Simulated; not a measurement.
`CB(O)[SeH]` and `CB(O)[SiH2]I` differ in one atom or group.

PBE0-D4/def2-TZVP geometries, multiplicity 1. Each molecule was computed in one conformer, which needn't be the lowest.

Elements past krypton have def2 core potentials. Scalar relativity is left out up to krypton.

| property | `CB(O)[SeH]` |
| --- | --- |
| HOMO–LUMO gap (B3LYP/def2-TZVPP) / eV | 6.82 |
| HOMO–LUMO gap (PBE/def2-TZVPP) / eV | 5.17 |
| HOMO energy (PBE0/def2-TZVPP) / eV | -7.03 |
| LUMO energy (PBE0/def2-TZVPP) / eV | 0.23 |
| LUMO energy (PBE/def2-TZVPP) / eV | -0.73 |
| HOMO energy (PBE/def2-TZVPP) / eV | -5.91 |

Problem. Give the same properties after the change, and the shifts. (Estimate.)

Solution. The calculation gave: 
```json
{"property": "HOMO–LUMO gap (B3LYP/def2-TZVPP) / eV", "`CB(O)[SiH2]I`": "5.42", "shift": "-1.40"}
{"property": "HOMO–LUMO gap (PBE/def2-TZVPP) / eV", "`CB(O)[SiH2]I`": "3.82", "shift": "-1.35"}
{"property": "HOMO energy (PBE0/def2-TZVPP) / eV", "`CB(O)[SiH2]I`": "-7.27", "shift": "-0.24"}
{"property": "LUMO energy (PBE0/def2-TZVPP) / eV", "`CB(O)[SiH2]I`": "-1.46", "shift": "-1.69"}
{"property": "LUMO energy (PBE/def2-TZVPP) / eV", "`CB(O)[SiH2]I`": "-2.31", "shift": "-1.58"}
{"property": "HOMO energy (PBE/def2-TZVPP) / eV", "`CB(O)[SiH2]I`": "-6.13", "shift": "-0.22"}
```

With PBE0 the HOMO falls by 0.24 eV and the LUMO falls by 1.69 eV, so the gap narrows by about 1.45 eV. PBE moves the HOMO by -0.22 eV and ωB97M-V by -0.17 eV.

B3LYP here is the variant with VWN-RPA as its local correlation; programs differ in this.

Spin–orbit coupling is left out; it splits and shifts lone-pair levels of the heavy atoms by tenths of an eV.

Positive LUMOs are unbound, so they and the gaps depend on the basis.

Wall times of runs on species here (9 to 11 atoms): PBE0-D4/def2-TZVPP single point (2 runs), 1.9 to 2.3 s each; B97M-V/def2-TZVPP single point, 7.5 s; wB97M-V/def2-TZVPP single point (2 runs), 6.5 to 9.5 s each; PBE0-D4/def2-TZVP relaxation (2 runs), 38 to 42 s each; PBE0-D4/def2-TZVP vibrational analysis, 97 s. They ran on 4 threads of Arm Neoverse V1 or Intel Xeon Platinum 8559C. The hosts were shared, so the times are rough. The program was a development build.
